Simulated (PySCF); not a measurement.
B(Cl)3(NH3) (BCl3H3N), SMILES ClB(Cl)Cl.N (of its parts, which are bonded in the computed structure), neutral, multiplicity 1. Geometry optimised at PBE-D3(BJ)/def2-SVP. The structure was generated by enumeration; whether it is a known compound was not checked.

Calculation: PBE-D3(BJ)/def2-SVP run with PySCF 2.14.0.

Harmonic wavenumbers (cm⁻¹): 144, 196, 196, 275, 275, 299, 462, 680, 680, 750, 946, 946, 1278, 1538, 1538, 3340, 3468, 3468. Rotational constants (GHz): 2.114, 2.114, 1.486; symmetry number 3.

Q: Work out the zero-point energy and the ideal-gas rigid-rotor harmonic-oscillator thermochemistry at 298.15 K and 1 atm.

A: ZPE = ½ Σ hcν = ½ × 20480 cm⁻¹ = 29.28 kcal/mol. H − E(el) = 34.04 kcal/mol. Entropy in cal/(mol K): translation 40.59, rotation 26.09, vibration 13.58, total 80.27. G − E(el) = 10.11 kcal/mol. Cp = 23.64 cal/(mol K). Modes under 150 cm⁻¹ make the vibrational entropy uncertain.
